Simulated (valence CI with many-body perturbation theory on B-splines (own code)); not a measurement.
E1 line list for At LXXX

Computed by relativistic CI+MBPT: four valence electrons over a frozen Dirac-Fock core [He], a basis of 11 s, 11 p, 9 d, 7 f, 5 g, 2 h, 1 i functions for each j, with the one-electron correlation potential Σ1, the two-electron term Σ2, the three-electron term Σ3, Breit, model QED; selected CI, second order for the rest (own B-spline code, finite nucleus).

The last digits are not significant, and no measured levels were compared; by estimate large intervals hold to a few tenths of a per cent, small ones and those within an open d or f shell to about a per cent. Among the levels kept, up to 270 cm⁻¹ of a level comes from second order outside the variational space, and about a tenth of that is noise between levels of different J, which matters for small intervals.

Lines 1 to 50 of 228 in falling wavelength, among levels below 1382.1 Ry, chosen from the strongest by gf and those to the six lowest levels. Wavelengths and rates use the calculated energies. Electric multipoles are in the length gauge, E1 and E2 with the static RPA response of the core. Weak lines are less certain than strong ones. Lines between different terms over intervals too small for the method are left out, as are lines whose strength nearly cancels. The highest levels of a list are the least certain.

Levels are named by their leading jj configuration (3d3/2^4 stands for four electrons in 3d with j = 3/2), which in mixed levels can hold well under half, so a name can repeat and another be missing. Letters in brackets count levels of one name in rising energy.

```tsv
λ vac (nm)	Upper	Lower	A (s⁻¹)	S (a.u.)
4.332	(2s 2p1/2^2 3d5/2) J=3	(2s 2p1/2^2 3p3/2) J=2	1.60e+11	4.51e-02
4.280	(2s 2p1/2 2p3/2 3d5/2) J=4	(2s 2p1/2 2p3/2 3p3/2) J=3 [a]	1.53e+11	5.32e-02
4.183	(2s 2p1/2 2p3/2^2) J=2 [a]	(2s^2 2p3/2^2) J=2	3.79e+09	6.85e-04
4.165	(2s^2 2p1/2 3d5/2) J=3	(2s^2 2p1/2 3p3/2) J=2	1.65e+11	4.12e-02
4.123	(2s 2p1/2^2 3d5/2) J=2	(2s 2p1/2^2 3p3/2) J=1	1.61e+11	2.79e-02
4.015	(2s 2p1/2 2p3/2 3p3/2) J=4	(2s^2 2p3/2 3p3/2) J=3	1.53e+11	4.39e-02
3.616	(2s 2p1/2 2p3/2^2) J=3	(2s^2 2p3/2^2) J=2	2.10e+10	3.44e-03
3.389	(2s 2p1/2^2 2p3/2) J=2	(2s^2 2p1/2 2p3/2) J=2	2.16e+10	2.08e-03
3.233	(2s 2p1/2^2 2p3/2) J=2	(2s^2 2p1/2 2p3/2) J=1	2.68e+10	2.24e-03
2.738	(2s 2p1/2 2p3/2^2) J=1 [a]	(2s^2 2p3/2^2) J=2	4.41e+10	1.34e-03
2.697	(2s 2p1/2 2p3/2^2) J=2 [b]	(2s^2 2p3/2^2) J=2	3.45e+10	1.67e-03
2.625	(2s 2p1/2^2 2p3/2) J=1	(2s^2 2p1/2 2p3/2) J=2	7.98e+10	2.14e-03
2.530	(2s 2p1/2^2 2p3/2) J=1	(2s^2 2p1/2 2p3/2) J=1	1.75e+10	4.20e-04
1.433	(2s 2p1/2 2p3/2 3d3/2) J=3 [b]	(2s 2p1/2 2p3/2 3p1/2) J=2 [b]	1.67e+12	1.70e-02
1.428	(2s 2p1/2 2p3/2 3d3/2) J=2 [d]	(2s 2p1/2 2p3/2 3p1/2) J=1 [c]	2.26e+12	1.62e-02
1.422	(2s^2 2p1/2 3d3/2) J=1	(2s^2 2p1/2 3p1/2) J=0	2.22e+12	9.45e-03
1.418	(2s 2p1/2 2p3/2 3d3/2) J=2 [b]	(2s 2p1/2 2p3/2 3p1/2) J=2 [b]	2.36e+12	1.66e-02
1.400	(2s 2p1/2 2p3/2 3d3/2) J=1 [b]	(2s 2p1/2 2p3/2 3p1/2) J=2 [b]	3.13e+12	1.27e-02
1.389	(2s^2 2p3/2 3d3/2) J=2	(2s^2 2p3/2 3p1/2) J=2	1.75e+12	1.16e-02
1.387	(2s^2 2p3/2 3d3/2) J=2	(2s^2 2p3/2 3p1/2) J=1	1.80e+12	1.19e-02
1.386	(2s 2p1/2 2p3/2 3d3/2) J=2 [a]	(2s 2p1/2 2p3/2 3p1/2) J=2 [a]	1.77e+12	1.16e-02
1.383	(2s 2p1/2^2 3d3/2) J=1	(2s 2p1/2^2 3p1/2) J=0	2.48e+12	9.70e-03
1.375	(2s 2p1/2 2p3/2 3p3/2) J=1 [a]	(2s 2p1/2 2p3/2 3s) J=1 [a]	4.27e+12	1.65e-02
1.375	(2s 2p1/2^2 3p3/2) J=1	(2s 2p1/2^2 3s) J=0	3.64e+12	1.40e-02
1.375	(2s^2 2p3/2 3d3/2) J=3	(2s^2 2p3/2 3p1/2) J=2	3.68e+12	3.31e-02
1.374	(2s 2p1/2 2p3/2 3d3/2) J=2 [c]	(2s 2p1/2 2p3/2 3p1/2) J=1 [b]	2.66e+12	1.70e-02
1.371	(2s 2p1/2^2 3d3/2) J=2	(2s 2p1/2^2 3p1/2) J=1	3.69e+12	2.35e-02
1.371	(2s 2p1/2 2p3/2 3d3/2) J=3 [c]	(2s 2p1/2 2p3/2 3p1/2) J=2 [c]	3.72e+12	3.31e-02
1.369	(2s 2p1/2 2p3/2 3d3/2) J=3 [a]	(2s 2p1/2 2p3/2 3p1/2) J=2 [a]	3.36e+12	2.97e-02
1.368	(2s 2p1/2 2p3/2 3d3/2) J=2 [a]	(2s 2p1/2 2p3/2 3p1/2) J=1 [a]	1.86e+12	1.17e-02
1.368	(2s^2 2p1/2 3d3/2) J=2	(2s^2 2p1/2 3p1/2) J=1	3.72e+12	2.35e-02
1.365	(2s^2 2p3/2 3d3/2) J=1	(2s^2 2p3/2 3p1/2) J=1	3.08e+12	1.16e-02
1.364	(2s 2p1/2 2p3/2 3d3/2) J=4	(2s 2p1/2 2p3/2 3p1/2) J=3	3.71e+12	4.19e-02
1.362	(2s^2 2p3/2 3d5/2) J=4	(2s 2p1/2 2p3/2 3s) J=3	2.73e+12	3.06e-02
1.361	(2s 2p1/2 2p3/2 3d3/2) J=1 [a]	(2s 2p1/2 2p3/2 3p1/2) J=1 [a]	3.19e+12	1.19e-02
1.361	(2s^2 2p3/2 3p3/2) J=1	(2s^2 2p3/2 3s) J=1	4.63e+12	1.73e-02
1.360	(2s 2p1/2 2p3/2 3p3/2) J=2 [b]	(2s 2p1/2 2p3/2 3s) J=2 [b]	3.09e+12	1.92e-02
1.358	(2s 2p1/2 2p3/2 3d3/2) J=1 [c]	(2s 2p1/2 2p3/2 3p1/2) J=0	2.52e+12	9.33e-03
1.358	(2s 2p1/2 2p3/2 3p3/2) J=2 [c]	(2s 2p1/2 2p3/2 3s) J=1 [c]	4.83e+12	2.98e-02
1.357	(2s 2p1/2 2p3/2 3p3/2) J=3 [c]	(2s 2p1/2 2p3/2 3s) J=2 [c]	4.88e+12	4.22e-02
1.353	(2s^2 2p3/2 3d5/2) J=3	(2s 2p1/2 2p3/2 3s) J=2 [b]	1.07e+12	9.20e-03
1.351	(2s 2p1/2 2p3/2 3d3/2) J=3 [b]	(2s 2p1/2 2p3/2 3p1/2) J=3	1.88e+12	1.60e-02
1.349	(2s 2p1/2 2p3/2 3p3/2) J=2 [a]	(2s 2p1/2 2p3/2 3s) J=1 [a]	2.41e+12	1.46e-02
1.346	(2s^2 2p3/2 3p3/2) J=3	(2s^2 2p3/2 3s) J=2	5.85e+12	4.93e-02
1.343	(2s 2p1/2 2p3/2 3p3/2) J=3 [a]	(2s 2p1/2 2p3/2 3s) J=2 [a]	5.80e+12	4.85e-02
1.337	(2s 2p1/2 2p3/2 3p3/2) J=1 [b]	(2s 2p1/2 2p3/2 3s) J=2 [b]	4.49e+12	1.59e-02
1.334	(2s 2p1/2 2p3/2 3p3/2) J=3 [b]	(2s 2p1/2 2p3/2 3s) J=2 [b]	1.17e+12	9.61e-03
1.327	(2s 2p1/2 2p3/2 3p3/2) J=4	(2s 2p1/2 2p3/2 3s) J=3	3.04e+12	3.16e-02
1.327	(2s 2p1/2 2p3/2 3p3/2) J=2 [d]	(2s 2p1/2 2p3/2 3s) J=2 [c]	2.38e+12	1.37e-02
1.324	(2s^2 2p1/2 3p3/2) J=2	(2s^2 2p1/2 3s) J=1	6.09e+12	3.49e-02
```

The run behind this took 3.3 min of wall time on one thread of Arm Neoverse V2. The host was shared with other jobs, which can slow a run.
